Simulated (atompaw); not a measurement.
## Plane-wave convergence, PAW (atompaw) potential for cerium (Ce)

atompaw 4.2.0.5 input, output lines left out:

```
Ce 58
GGA-PBE scalarrelativistic loggrid 2001 logderivrange -5 5 251
6 6 5 4 0 0
6 0 1
6 1 0
5 2 1
4 3 1
0 0 0
c
c
c
c
v
v
c
c
c
v
v
c
c
v
v
3
3.00 2.90 2.80 2.70
n
n
y
0.7
n
y
0.7
n
bloechl sinc
4 0.5 ultrasoft
```

The pseudo-atom Hamiltonian at the reference potential is diagonalised in spherical Bessel functions j_l(qr) that vanish at 20 bohr, with q² up to the cutoff. All-electron valence levels (Ry): 5s -3.4173, 6s -0.6240, 5p -2.1399, 6p -0.4011, 5d -0.6294, 4f -0.8294.

Q: How do the lowest levels (Ry) of each channel move with the cutoff, and are there ghosts?

A:

| cutoff (Ry) | s #1 | s #2 | s #3 | p #1 | p #2 | d #1 | f #1 | Σ f·Δε (mRy) |
| --- | --- | --- | --- | --- | --- | --- | --- | --- |
| 8 | -3.4042 | -0.6233 | -0.2001 | -2.0907 | -0.3908 | -0.6091 | -0.6238 | 547.7 |
| 12 | -3.4164 | -0.6240 | -0.2003 | -2.1342 | -0.3999 | -0.6273 | -0.7732 | 94.1 |
| 18 | -3.4172 | -0.6240 | -0.2003 | -2.1397 | -0.4011 | -0.6293 | -0.8181 | 12.8 |
| 21 | -3.4173 | -0.6240 | -0.2003 | -2.1398 | -0.4011 | -0.6294 | -0.8237 | 6.1 |
| 30 | -3.4173 | -0.6240 | -0.2003 | -2.1399 | -0.4011 | -0.6294 | -0.8290 | 0.4 |
| 40 | -3.4173 | -0.6240 | -0.2003 | -2.1399 | -0.4011 | -0.6294 | -0.8294 | 0.0 |
| 400 | -3.4173 | -0.6240 | -0.2003 | -2.1399 | -0.4011 | -0.6294 | -0.8294 | 0.0 |

Result: no extra level below or beside the all-electron valence levels (s, p, d, f tested); 10 mRy is reached at 21 Ry and 1 mRy at 30 Ry.

Timing: the atompaw run behind this needed 15 s of wall time on one thread (processor not recorded).
